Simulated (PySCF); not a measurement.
## Working out the excitation energy of Po

Po [Xe] 4f14 5d10 6s2 6p4 (3P) → Po [Xe] 4f14 5d10 6s1 6p5 (3P). All numbers are calculated (PySCF 2.14, scalar relativity through the core potential, in def2-TZVPPD with the def2 core potential (60 electrons) (7s6p4d2f, 59 functions)). Frozen: 5s2 5p6 5d10. Energies in hartree (1 hartree = 27.21139 eV):

```tsv
part	Po (lower)	Po (upper)
UHF	-236.725824	-236.287847
CCSD correlation	-0.088978	-0.198748
(T)	-0.002510	-0.254209
```

What does Hartree-Fock give?

(-236.287847) − (-236.725824) = 0.437977 hartree = 11.918 eV.

What do CCSD and CCSD(T) give?

The CCSD correlation energies differ by -0.109770 hartree = -2.987 eV and the triples by -0.251699 hartree = -6.849 eV, so CCSD gives 8.931 eV and CCSD(T) 2.082 eV.

The coupled-cluster amplitudes are large, so a single reference is strained.
